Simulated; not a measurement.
```yaml
crystal:
  periodic: [false, false, false]
  atoms:
    - {symbol: C, position_ang: [-1.774031, 0.984568, -0.428053]}
    - {symbol: O, position_ang: [-1.063734, -0.127451, 0.068102]}
    - {symbol: Si, position_ang: [0.557233, -0.309205, -0.085670]}
    - {symbol: N, position_ang: [1.120880, -1.807836, 0.473018]}
    - {symbol: S, position_ang: [1.415556, 1.254728, 1.092455]}
    - {symbol: H, position_ang: [-1.528495, 1.185403, -1.477546]}
    - {symbol: H, position_ang: [-1.560681, 1.885977, 0.155819]}
    - {symbol: H, position_ang: [-2.841027, 0.767029, -0.357202]}
    - {symbol: H, position_ang: [0.927329, -0.190033, -1.518880]}
    - {symbol: H, position_ang: [1.007847, -2.640027, -0.083244]}
    - {symbol: H, position_ang: [1.141128, -2.011409, 1.459060]}
    - {symbol: H, position_ang: [2.675097, 0.952957, 0.736142]}
basis:
  gaussian: {orbitals: cc-pVTZ}
hamiltonian: {xc: {name: PBE0}, dispersion: d4}
accuracy: high
scf: {lower_state_search: full}
```

```sh
$ dft run in.yaml --threads 4 --pin off --events-out ev --progress --plain --max-ram 10444MiB
```

Shortened log:

```
Functional definition: PBE0
4612 factors; integrals over basis functions are off by at most 2.6e-8 eV
mean field evaluation 1: about -23384.5904 eV, gradient 7.2e1 eV
mean field evaluation 2: about -23384.7913 eV, gradient 7.2e1 eV
mean field evaluation 4: about -23393.7977 eV, gradient 1.2e1 eV
mean field evaluation 8: about -23394.0929 eV, gradient 1.4e0 eV
mean field evaluation 16: about -23394.0969 eV, gradient 3.3e-4 eV
mean field -23394.09685349 eV, -859.7172022773 hartree, gradient 1.7e-8 eV, S^2 0.000000; 0 other end points of the search recorded, 0 dependent functions left out
reference -23394.09685671 eV, -859.7172023958 hartree; 29, 29 occupied and 227, 227 virtual orbitals, 4612 factors
Total energy: -23394.33400495 eV, -859.7259174327 hartree
```

Run time 6 s (4 threads of an AMD EPYC 9R45 on a shared host); peak host memory 2 GiB.
